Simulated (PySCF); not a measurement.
CHCl (SMILES [CH]Cl), singlet, geometry from GFN2-xTB. Base run: B3LYP/6-31G (PySCF).

PySCF was given this input:
```python
from pyscf import gto, scf, dft

mol = gto.Mole()
mol.atom = '''
    C    -1.025550    0.511417    0.049250
    Cl    0.466701   -0.163191   -0.013230
    H    -1.780622   -0.294258   -0.070584
'''
mol.basis = '6-31g'
mol.charge = 0
mol.spin = 0
mol.verbose = 5
mol.build()

mf = dft.RKS(mol)
mf.xc = 'b3lyp'
mf.kernel()
```

The base run was repeated with changes; each row names its change, and settings that it needs were set with it.

```
change                                                            ΔE vs base (eV)  <S^2>  SCF cycles
----------------------------------------------------------------  ---------------  -----  ----------
base                                                                         0.00  0.000           8
charge = 1; multiplicity = 4; reference = restricted open-shell             13.08  3.750           9
charge = 0; multiplicity = 3; reference = restricted open-shell              0.05  2.000           8
charge = -1; multiplicity = 2                                               -0.10  0.753          10
charge = 1; multiplicity = 2                                                 9.25  0.756          11
charge = 1; multiplicity = 4                                                13.05  3.753          10
charge = 0; multiplicity = 5                                                 9.67  6.003          10
charge = 0; multiplicity = 3                                                 0.02  2.004           9
charge = 2; multiplicity = 1                                                29.25  0.000           9
charge = -1; multiplicity = 2; reference = restricted open-shell            -0.08  0.750           8
reference = unrestricted                                                     0.00  0.000           8
charge = 1; multiplicity = 2; reference = restricted open-shell              9.28  0.750           9
```

Open shells are given as the SCF converged; they aren't shown to be the lowest states, and a large step between rows can be another state.

All states are at the same geometry, so the differences are vertical. Another spin state of an ion may lie lower. Anions depend strongly on diffuse functions, and one that lies above the neutral species isn't bound at this level. A row whose <S^2> is well above S(S+1) is a mixture of spin states.
